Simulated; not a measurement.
Program: an electronic-structure code.

Input file:

```yaml
crystal:
  periodic: [false, false, false]
  atoms:
    - { symbol: C, position_ang: [-0.6299, -0.4362, -0.8237] }
    - { symbol: Si, position_ang: [0.7785, 0.2693, 0.1183] }
    - { symbol: Ga, position_ang: [-0.8907, -0.5988, 1.6583] }
    - { symbol: H, position_ang: [-0.6658, 0.1306, -1.8217] }
    - { symbol: H, position_ang: [-1.6079, -0.2116, -0.2804] }
    - { symbol: H, position_ang: [0.5082, 1.6727, 0.5299] }
    - { symbol: H, position_ang: [2.0056, 0.2453, -0.7311] }
    - { symbol: H, position_ang: [0.5941, -1.1283, 1.2945] }
basis:
  gaussian: { orbitals: def2-SVP }
hamiltonian:
  xc: { name: BHLYP }
neb:
  order_check: false
  images: 5
  f_tol: 0.05
  max_iterations: 8
  final_atoms:
    - { symbol: C, position: [-0.6299, -0.4362, -0.8237] }
    - { symbol: Si, position: [0.7785, 0.2693, 0.1183] }
    - { symbol: Ga, position: [-0.8907, -0.5988, 1.6583] }
    - { symbol: H, position: [-0.6658, 0.1306, -1.8217] }
    - { symbol: H, position: [-1.6079, -0.2116, -0.2804] }
    - { symbol: H, position: [0.5082, 1.6727, 0.5299] }
    - { symbol: H, position: [-0.01344, -1.3299, -0.92056] }
    - { symbol: H, position: [0.5941, -1.1283, 1.2945] }
  initial_path: idpp
```

Command:

```bash
$ dft run input.yaml --threads 2 --pin off --max-ram 3072MiB --backend cpu --events-out ev --progress --plain --runs-dir out
```

Task: What happens when this is run?

Result: The program refused the input.

```
Error: 8 input errors — fix all and re-run
  1. invalid value for `neb.final_atoms`: atom 0 takes position alone, and under basis.gaussian position_ang alone
  2. invalid value for `neb.final_atoms`: atom 1 takes position alone, and under basis.gaussian position_ang alone
  3. invalid value for `neb.final_atoms`: atom 2 takes position alone, and under basis.gaussian position_ang alone
  4. invalid value for `neb.final_atoms`: atom 3 takes position alone, and under basis.gaussian position_ang alone
  5. invalid value for `neb.final_atoms`: atom 4 takes position alone, and under basis.gaussian position_ang alone
  6. invalid value for `neb.final_atoms`: atom 5 takes position alone, and under basis.gaussian position_ang alone
  7. invalid value for `neb.final_atoms`: atom 6 takes position alone, and under basis.gaussian position_ang alone
  8. invalid value for `neb.final_atoms`: atom 7 takes position alone, and under basis.gaussian position_ang alone
```

Run time: the BHLYP/def2-SVP path search behind this (8 atoms in its input) lasted 0.02 s of wall time on 2 threads of Intel Xeon 6975P-C (Granite Rapids). The host was shared, and the program was a development build.
